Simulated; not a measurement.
All-electron atom: Fr+ in [Rn]. All-electron calculation, Dirac Kohn-Sham, LDA (Slater exchange, Perdew-Wang correlation), spin-unpolarised, spherical densities, finite nucleus; Fermi nuclear charge, rms radius 5.6951 fm. Program: a radial shooting solver on a logarithmic mesh with Libxc functionals.

Normalised radial functions P(r) = r R(r) (large component), r in bohr:

r	5p1/2	5d5/2	6p1/2
0.00122	0.0215	0.0000	0.0080
0.001421	0.0250	0.0000	0.0092
0.001654	0.0292	0.0000	0.0108
0.00191	0.0338	0.0001	0.0125
0.002224	0.0396	0.0001	0.0146
0.002589	0.0466	0.0002	0.0172
0.003014	0.0549	0.0002	0.0202
0.003508	0.0648	0.0004	0.0239
0.004084	0.0766	0.0006	0.0283
0.004717	0.0898	0.0008	0.0332
0.005491	0.1063	0.0013	0.0392
0.006393	0.1257	0.0020	0.0464
0.007442	0.1483	0.0030	0.0547
0.008664	0.1743	0.0045	0.0643
0.01001	0.2020	0.0066	0.0745
0.01165	0.2340	0.0099	0.0864
0.01356	0.2682	0.0146	0.0990
0.01579	0.3029	0.0214	0.1117
0.01838	0.3355	0.0311	0.1238
0.02123	0.3612	0.0438	0.1332
0.02471	0.3780	0.0620	0.1393
0.02877	0.3780	0.0864	0.1392
0.03349	0.3545	0.1182	0.1304
0.03899	0.3005	0.1582	0.1103
0.04502	0.2167	0.2036	0.0792
0.05241	0.0929	0.2580	0.0333
0.06102	-0.0613	0.3152	-0.0237
0.07104	-0.2307	0.3681	-0.0862
0.0827	-0.3891	0.4063	-0.1443
0.09627	-0.5012	0.4163	-0.1848
0.1112	-0.5298	0.3863	-0.1941
0.1294	-0.4489	0.3016	-0.1623
0.1507	-0.2450	0.1579	-0.0849
0.1754	0.0563	-0.0358	0.0278
0.2042	0.3895	-0.2533	0.1502
0.2358	0.6484	-0.4427	0.2418
0.2746	0.7669	-0.5757	0.2763
0.3196	0.6610	-0.5937	0.2230
0.3721	0.3272	-0.4702	0.0839
0.4332	-0.1640	-0.2117	-0.1072
0.5003	-0.6620	0.1207	-0.2836
0.5824	-1.0912	0.4991	-0.4029
0.678	-1.3218	0.8301	-0.4046
0.7893	-1.3214	1.0494	-0.2732
0.9189	-1.1318	1.1241	-0.0342
1.061	-0.8581	1.0662	0.2398
1.235	-0.5603	0.9048	0.5136
1.438	-0.3178	0.6919	0.7145
1.674	-0.1553	0.4774	0.8100
1.949	-0.0645	0.2964	0.7977
2.269	-0.0224	0.1645	0.7000
2.621	-0.0068	0.0842	0.5612
3.051	-0.0016	0.0363	0.4015
3.552	-0.0003	0.0134	0.2575
4.135	0.0000	0.0042	0.1465
4.814	0.0000	0.0011	0.0729
5.559	0.0000	0.0002	0.0328
6.472	0.0000	0.0000	0.0119
7.534	0.0000	0.0000	0.0036

5p1/2: eigenvalue -175.21 eV, 3 radial nodes at r = 0.0576, 0.171, 0.413 bohr, <r> = 0.789 bohr, 90 % of the charge inside 1.13 bohr. 5d5/2: eigenvalue -60.682 eV, 2 radial nodes at r = 0.171, 0.476 bohr, <r> = 1.05 bohr, 90 % of the charge inside 1.55 bohr. 6p1/2: eigenvalue -21.045 eV, 4 radial nodes at r = 0.0574, 0.169, 0.399, 0.936 bohr, <r> = 2.04 bohr, 90 % of the charge inside 2.98 bohr.

The run behind this needed 0.22 s of wall time on one thread (processor not recorded).
